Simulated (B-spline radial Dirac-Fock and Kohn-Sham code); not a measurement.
**Elastic scattering of 35.9 keV electrons by the Th atom**

Level of theory: relativistic (Dirac) partial waves in the static field of the Dirac-Fock atom with Furness-McCarthy exchange, without polarisation or absorption potentials; a radial B-spline solver.

Input file task.json (cfg lists n, l and occupation; rrms is the nuclear radius in fm):

```json
{"items": [{
  "Z": 90,
  "q": 0,
  "cfg": [[1, 0, 2], [2, 0, 2], [2, 1, 6], [3, 0, 2], [3, 1, 6], [3, 2, 10], [4, 0, 2], [4, 1, 6], [4, 2, 10], [4, 3, 14], [5, 0, 2], [5, 1, 6], [5, 2, 10], [6, 0, 2], [6, 1, 6], [6, 2, 2], [7, 0, 2]],
  "A": 232,
  "rrms": 5.7848,
  "do": "elastic",
  "energies": [[35900.0, 0]],
  "theta": [0, 0.5, 1, 2, 4, 8, 12, 16, 24, 32, 45, 60, 75, 90, 105, 120, 135, 150, 165, 180]
}]}
```

Launch: `python xray2_run.py task.json out`

```csv
θ (°),dσ/dΩ (a₀²/sr),Sherman function
0,1270,0.000
0.5,878,0.000
1,406,0.000
2,103,0.000
4,16.7,0.000
8,2.14,0.001
12,0.610,0.000
16,0.252,-0.003
24,0.0727,-0.006
32,0.0281,0.006
45,0.00903,0.068
60,0.00367,0.114
75,0.00203,0.012
90,0.00142,-0.200
105,0.00117,-0.372
120,0.00109,-0.423
135,0.00108,-0.372
150,0.00109,-0.266
165,0.00110,-0.136
180,0.00111,0.000
```

The total elastic cross section is 2.18 a₀², the first transport cross section 0.0302 a₀² and the second, weighted with (3/2) sin²θ, 0.0573 a₀². The mean deflection is ⟨1 − cos θ⟩ = 0.0138, and 0.33 % of the collisions scatter beyond 90°.

On this grid of angles the cross section has a minimum near 135°.

Values without a named source are computed, but for edge energies of neutral atoms, which are taken from tables.
